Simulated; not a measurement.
Reaction (ligand exchange at the Si–C bond): `[SiH3]/C=C/[SiH3]` + `C#C[SiH2]S` → `C#C[SiH2]S[SiH3]` + `C=C[SiH3]`

Gas-phase electronic energies from the program, PBE0-D4/def2-TZVP geometries. CBS: MP2 limit from def2 TZ/QZ plus the TZ coupled-cluster correction, frozen cores. This one scheme is used for every species. Functionals use def2-TZVPP. B3LYP here is the variant with VWN-RPA as its local correlation; programs differ in this. One conformer a species, not always the lowest.

`[SiH3]/C=C/[SiH3]`:

Z-matrix (Å, degrees):
```
Si
C 1 1.864
H 1 1.488 2 110.6
H 1 1.486 2 108.8 3 120.4
H 1 1.488 2 110.6 3 -119.2
C 2 1.337 1 123.6 3 -120.6
H 2 1.091 1 118.1 3 59.4
Si 6 1.864 2 123.6 1 -180.0
H 6 1.091 2 118.3 1 0.0
H 8 1.488 6 110.6 2 -120.5
H 8 1.488 6 110.6 2 120.3
H 8 1.486 6 108.8 2 -0.1
```

`C#C[SiH2]S`:

Cartesian coordinates in Å:
```
C -1.121 1.920 -0.790
C -0.436 0.974 -0.492
Si 0.592 -0.456 -0.039
S -0.467 -1.461 1.518
H -1.727 2.757 -1.053
H 1.919 0.016 0.425
H 0.774 -1.331 -1.223
H 0.466 -2.420 1.654
```

`C#C[SiH2]S[SiH3]`:

```xyz
11

C    -2.411    0.355   -0.622
C    -1.617   -0.041    0.196
Si   -0.374   -0.622    1.394
S     1.338   -1.398    0.390
Si    1.699    0.271   -0.902
H    -3.116    0.703   -1.342
H    -0.005    0.523    2.261
H    -0.928   -1.731    2.203
H     0.854    0.206   -2.118
H     3.131    0.196   -1.283
H     1.428    1.539   -0.178
```

`C=C[SiH3]`:

Cartesian coordinates in Å:
```
C -0.600 1.222 0.729
C -0.154 0.613 -0.366
Si 0.493 -1.130 -0.367
H -0.609 0.725 1.695
H -0.975 2.242 0.713
H -0.171 1.166 -1.304
H -0.309 -1.992 -1.278
H 0.421 -1.674 1.015
H 1.904 -1.171 -0.839
```

```tsv
level	ΔE (kJ/mol)	difference from CCSD(T)/CBS
PBE-D4	-66.0	0.9
r2SCAN-D4	-67.7	-0.8
ωB97X-V	-65.7	1.2
ωB97M-V	-66.4	0.5
B2PLYP	-62.6	4.3
r2SCAN	-66.9	0.0
PBE0	-65.0	1.9
B3LYP	-58.9	8.0
HF/def2-TZVPP	-62.1	4.8
MP2/def2-TZVPP	-69.0	-2.1
SCS-MP2/def2-TZVPP	-65.6	1.3
MP2/def2-QZVPP	-70.8	-3.9
SCS-MP2/def2-QZVPP	-67.3	-0.4
HF/CBS(def2)	-61.9	5.0
MP2/CBS(def2)	-72.2	-5.3
CCSD/CBS(def2)	-65.8	1.1
CCSD(T)/CBS	-66.9	0
```

Largest T1 diagnostic among the species: 0.012.

The D4 term adds −5.8 kJ/mol with B3LYP and −3.2 kJ/mol with PBE0; it sums over pairs of atoms, weighted by their polarisabilities, and B3LYP, whose exchange is more repulsive, gets the larger term.

CCSD(T)/CBS has its own doubt, a few kJ/mol and more with outer-core shells, so smaller differences from it don't rank the levels.

Wall times of runs on species here (8 to 12 atoms): PBE-D4/def2-TZVPP single point (4 runs), 1.9 to 3.3 s each on 2 to 4 threads; r2SCAN-D4/def2-TZVPP single point (4 runs), 2.8 to 6.5 s each on 2 to 4 threads; B97M-V/def2-TZVPP single point (3 runs), 4.8 to 12 s each on 2 threads; PBE0-D4/def2-TZVP relaxation (4 runs), 13 to 37 s each on 2 to 4 threads, plus one NVIDIA H100 GPU for one of the runs; CCSD(T)/def2-TZVPP single point (4 runs), 9.5 s to 1.9 min each on 2 to 4 threads, plus one NVIDIA H100 GPU for one of the runs; CCSD(T)/def2-QZVPP single point, 1.9 min on one NVIDIA H100 GPU, with 2 threads. They ran on various AMD EPYC and Arm Neoverse processors (where recorded). Some hosts and some GPUs were shared, and the program was a development build.
